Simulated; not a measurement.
Q: Bk4+, 93 electrons, occupied as [Rn] 5f5 6f2 (not the ground configuration). Calculated with a radial shooting solver on a logarithmic mesh with Libxc functionals: Dirac Kohn-Sham, PBEsol, spin-unpolarised, spherical densities, finite nucleus; open shells fill j = l - 1/2 first; Fermi nuclear charge, rms radius 5.82 fm (estimated from 0.836 A^(1/3) + 0.57 fm).

Spin-orbit splittings of the eigenvalues, e(l+1/2) - e(l-1/2), with zeta = 2 splitting/(2l+1) and mean radii in bohr:

shell  occ.  splitting (eV)  zeta (eV)  <r> j=l-1/2  <r> j=l+1/2
2p        6            4993       3329      0.04177      0.05271
3p        6            1166      777.5       0.1271       0.1467
3d       10           229.3      91.70       0.1261       0.1318
4p        6               ?          ?       0.2909       0.3288
4d       10           56.36      22.54       0.3234       0.3344
4f       14           15.35      4.384       0.3188       0.3241
5p        6           79.33      52.89       0.6201       0.6987
5d       10           12.02      4.808       0.7653       0.7915
5f        5           1.886     0.5388        1.040        1.059
6p        6           15.78      10.52        1.373        1.558
6d        0           1.746     0.6985        1.949        2.016
6f        2          0.1678    0.04793        3.362        3.398

Estimate the 4p splitting.

A: 312.4 eV (zeta = 208.2 eV).

Cost: the calculation behind this took 0.23 s on one thread of Intel Xeon Platinum 8488C. The host was shared, so the time is rough.
